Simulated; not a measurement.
cis-[Mn(NH3)2(ox)2]- (C4H6MnN2O8⁻). The state is a quintet with charge -1. Geometry PBE-D4/def2-SVP.

```xyz
21

C     2.508   -1.280   -0.789
C     2.826    0.058   -0.026
C    -2.435   -1.277    0.671
C    -1.728   -1.134    2.068
Mn    0.057   -0.184    0.095
N    -0.128    0.577   -2.075
N    -0.676    1.909    0.759
O     1.221   -1.539   -0.836
O     3.402   -1.949   -1.292
O     3.954    0.515    0.076
O     1.737    0.637    0.463
O    -1.662   -0.889   -0.334
O    -3.581   -1.679    0.543
O    -2.296   -1.461    3.102
O    -0.526   -0.612    1.972
H    -1.122    0.449   -2.306
H     0.392   -0.198   -2.513
H     0.211    1.464   -2.466
H    -1.462    2.460    0.395
H     0.181    2.477    0.756
H    -0.873    1.656    1.738
```

Single mean-field runs in def2-TZVP are fitted with def2-universal-jkfit. At HF/STO-3G the charge -1 quintet is spin-contaminated (final ⟨S²⟩ up to 6.82, 6.00 for a pure state). Another isomer (quintet) lies 0.41 eV lower at PBE0-D4/def2-TZVP; other spin states weren't run for this one.

(1) Estimate the α-spin orbital energies around the gap (eV) with HF/STO-3G, PBE-D4/def2-TZVP, r2SCAN-D4/def2-TZVP, PBE0-D4/def2-SVP, PBE0-D4/def2-TZVP.

## Answers

(1) 
| orbital | HF/STO-3G | PBE-D4/def2-TZVP | r2SCAN-D4/def2-TZVP | PBE0-D4/def2-SVP | PBE0-D4/def2-TZVP |
| --- | --- | --- | --- | --- | --- |
| HOMO−9 | -5.32 | -4.06 | -4.51 | -5.50 | -5.86 |
| HOMO−8 | -4.69 | -3.43 | -3.76 | -4.83 | -5.16 |
| HOMO−7 | -4.25 | -3.26 | -3.75 | -4.71 | -5.03 |
| HOMO−6 | -3.43 | -2.96 | -3.46 | -4.55 | -4.87 |
| HOMO−5 | -3.23 | -2.87 | -3.45 | -4.45 | -4.78 |
| HOMO−4 | -3.08 | -2.78 | -3.27 | -4.42 | -4.76 |
| HOMO−3 | -2.57 | -2.42 | -2.98 | -4.17 | -4.50 |
| HOMO−2 | -2.31 | -2.06 | -2.39 | -3.34 | -3.69 |
| HOMO−1 | -1.88 | -1.99 | -2.37 | -3.32 | -3.68 |
| HOMO | -1.84 | -1.20 | -1.82 | -3.23 | -3.53 |
| LUMO | 12.62 | -0.09 | -0.36 | 0.47 | 0.30 |
| LUMO+1 | 12.89 | 1.47 | 1.57 | 2.85 | 2.44 |
| LUMO+2 | 12.96 | 1.48 | 1.58 | 2.87 | 2.45 |
| LUMO+3 | 16.18 | 1.87 | 2.51 | 3.13 | 2.60 |
| LUMO+4 | 17.00 | 2.78 | 3.48 | 4.35 | 3.57 |
| LUMO+5 | 17.02 | 3.89 | 4.69 | 5.47 | 4.67 |
| β HOMO | -1.94 | -2.15 | -2.46 | -3.36 | -3.73 |
| β LUMO | 12.85 | 0.34 | 0.84 | 2.14 | 1.87 |

Cost: 5 timed runs behind this (inputs of 21 atoms) needed 4.3 to 12 s of wall time each (median 10 s), on one NVIDIA H100 GPU, with 2 threads of AMD EPYC 7R13. Of these: PBE0-D4/def2-SVP single point, 9 s; r2SCAN-D4/def2-TZVP single point, 10 s; PBE-D4/def2-TZVP single point, 11 s; PBE0-D4/def2-TZVP single point, 12 s. Launch command: `dft run in.yaml --threads 2 --pin off --events-out ev --progress --plain --max-ram 32768MiB --backend cuda --devices 0, --max-vram 18GiB`. The times give a sense of scale, and aren't a controlled comparison. The hosts and some GPUs were shared with other jobs. The program was a development build.
